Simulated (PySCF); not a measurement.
A survey of ³¹P NMR shifts

Theoretical values (PySCF): shieldings: GIAO PBE0/pcSseg-1, geometry from GFN2-xTB. One conformer, relativity neglected, in vacuum, fast rotation and ring inversion assumed for equivalent nuclei.

Shieldings were converted by a linear fit to measured shifts: ³¹P: δ = 270.09 − 0.828σ (rms 18.1 ppm, 64 shifts vs H3PO4, solution or neat liquid). Occasional misses reach two or three times the rms, and more in compound classes unlike the fitted ones.

Task: Give the ³¹P shifts of `O=P1(CP)C=CCC=C1`, `C[SiH2][Si@@H](P)C(F)(F)F`.

Result: 
```
                                                      compound                                            environment  δ (ppm)
[O:1]=[P:2]1([CH2:3][PH2:4])[CH:5]=[CH:6][CH2:7][CH:8]=[CH:9]1  P2: phosphorus bonded to 3 C, O, in a 6-membered ring     -9.3
[O:1]=[P:2]1([CH2:3][PH2:4])[CH:5]=[CH:6][CH2:7][CH:8]=[CH:9]1                        P4: phosphorus bonded to C, 2 H   -171.1
                                     C[SiH2][Si@@H](P)C(F)(F)F                           phosphorus bonded to Si, 2 H   -251.8
```

Task: Order these by ³¹P shift, lowest first.
A. C=CC1=C(OC)P1
B. C#CP(C)C(C)=O
C. CPc1ccoc1
D. CC[Si@H](P)[Si](F)(F)F
E. CC#C[Si@H](P)[SiH](C)C

Result: D (-256.3 ppm, phosphorus bonded to Si, 2 H), E (-221.9 ppm, phosphorus bonded to Si, 2 H), A (-180.6 ppm, phosphorus bonded to 2 C, H, in a 3-membered ring), C (-96.0 ppm, phosphorus bonded to 2 C, H), B (-38.5 ppm, phosphorus bonded to 3 C).

Time and hardware: 7 timed runs behind this (PBE0/pcSseg-1 NMR shielding; inputs of 14 to 21 atoms) needed 19 s to 2.1 min of wall time each (median 57 s), on one thread of various Arm Neoverse and Intel Xeon processors (where recorded). Some hosts were shared, so the times are rough.
